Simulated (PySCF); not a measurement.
Method: PBE-D3(BJ)/def2-TZVPD // PBE0-D3(BJ)/def2-TZVPD in PySCF. All species are isolated molecules in the gas phase. 

Reference species (SMILES): `[BH2-]` (near-degenerate triplet) (charge -1, multiplicity 3).

```json
{
  "highest_occupied_spin_orbital": "2.80 eV"
}
```

Changed species: `[BH-]B` (excited triplet) (X = boryl, multiplicity 3; the reference has X = H, multiplicity 3).

Q: Give the shifts of the highest occupied spin orbital.

A: the highest occupied spin orbital decreases by about 0.9 eV, to 1.88 eV. In both anions this level lies above zero: the electron is unbound at the PBE level and is held by the finite basis, so the values and their shift depend on the basis and are not detachment energies.
